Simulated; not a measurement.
Born–Oppenheimer molecular dynamics of C₂H₄AlNOS (10 atoms, charge 0, multiplicity 1). It starts from a relaxed structure.

Level of theory: RKS r2SCAN/STO-3G.

| Property | Result |
| --- | --- |
| ensemble | NVE (Milne-controlled integrator) |
| time step | 0.5 fs |
| steps asked | 249 |
| starting velocities drawn for | 500 K |
| seed | 806971 |

First frame:

```xyz
10
Properties=species:S:1:pos:R:3
N -0.062 0.808 2.453
C 0.059 0.520 1.162
O -0.598 -0.695 0.809
C -0.506 -1.091 -0.625
Al 0.505 0.200 -1.624
S 0.954 1.526 -0.075
H 0.469 1.730 2.575
H -1.553 -1.215 -0.973
H -0.068 -2.111 -0.631
H 0.883 0.275 -3.069
```

Task: What does the run give?

Result: The run went to its last step.

```
steps done                                               : 249
time covered                                             : 124.5 fs
mean temperature over the second half                    : 239 K
spread of the potential energy over the second half      : 5.5 meV per atom
mean potential energy of the second half above the start : 27.0 meV per atom
```

The conserved energy stayed within 0.028 meV per atom of its start (net change 0.0076 meV per atom), so the integration is sound. The temperature averaged 0.48 of the 500 K drawn at the start: a run that starts near a minimum puts about half its kinetic energy into the potential. A run of 0.12 ps of so small a system gives no equilibrium averages. Limits of this set-up: minimal basis.

Task: What happens to the structure?

Result: The same pairs are bonded in the first frame and the last. Pairs count as bonded within 1.25 times the sum of covalent radii (0.12 Å more for H–H). The details hang on the random start.

Task: How do temperature and energy run in time?

Result: 
```tsv
time (fs)	T (K)	potential energy less start (eV)	conserved less start (meV/atom)
0.0	500	0.000	0.00
6.0	243	0.266	0.02
12.0	124	0.388	-0.01
18.0	149	0.363	-0.01
24.0	309	0.198	0.02
30.0	323	0.183	-0.02
36.0	207	0.304	0.01
42.0	229	0.281	0.00
48.0	306	0.201	0.00
54.0	284	0.223	0.01
60.0	251	0.257	-0.01
66.0	162	0.350	0.00
72.0	233	0.276	-0.01
78.0	292	0.215	0.01
84.0	255	0.253	0.00
90.0	285	0.222	-0.01
96.0	273	0.235	0.01
102.0	270	0.238	-0.01
108.0	113	0.400	0.01
114.0	188	0.323	0.00
120.0	315	0.191	-0.01
```

The run took 8.6 min on 1 thread of Intel(R) Xeon(R) Platinum 8488C (Sapphire Rapids), with other jobs on the host, peak memory 0.11 GiB.
